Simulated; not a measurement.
Task: The mean radii <r> (bohr) of the occupied orbitals of an atom or ion are listed with their occupations. Calculated with a radial shooting solver on a logarithmic mesh with Libxc functionals: scalar-relativistic Kohn-Sham, r2SCAN, spin-polarised, spherical densities, finite nucleus; meta-GGA in the generalised Kohn-Sham scheme; Fermi nuclear charge, rms radius of each element as measured or else 0.836 A^(1/3) + 0.57 fm.

orbital  occ.      <r>
1s up       1  0.01504
1s down     1  0.01504
2s up       1  0.06324
2s down     1  0.06324
2p up       3  0.05800
2p down     3  0.05800
3s up       1   0.1630
3s down     1   0.1630
3p up       3   0.1659
3p down     3   0.1659
3d up       5   0.1506
3d down     5   0.1506
4s up       1   0.3565
4s down     1   0.3565
4p up       3   0.3812
4p down     3   0.3812
4d up       5   0.3985
4d down     5   0.3985
4f up       7   0.4072
4f down     7   0.4071
5s up       1   0.7706
5s down     1   0.7711
5p up       3   0.8705
5p down     3   0.8705
5d up       5    1.068
5d down     5    1.061
6s up       1    1.760
6s down     1    1.730
6p up       2    2.079

Name the element and its charge. Open shells, if any, are filled with parallel spins first.

Result: Z = 86, radon, charge +4: Rn4+ in [Hg] 6p2. The 1s radius gives Z: for a bare nucleus <r> = (2 gamma + 1)/(2Z) with gamma = sqrt(1 - (Z/c)^2), 0.01487 bohr for Z = 86, and screening makes it slightly larger (0.01504 here). The occupations add up to 82, and the charge is Z minus that.

Time and hardware: the run behind this took 0.35 s of wall time on one thread (processor not recorded).
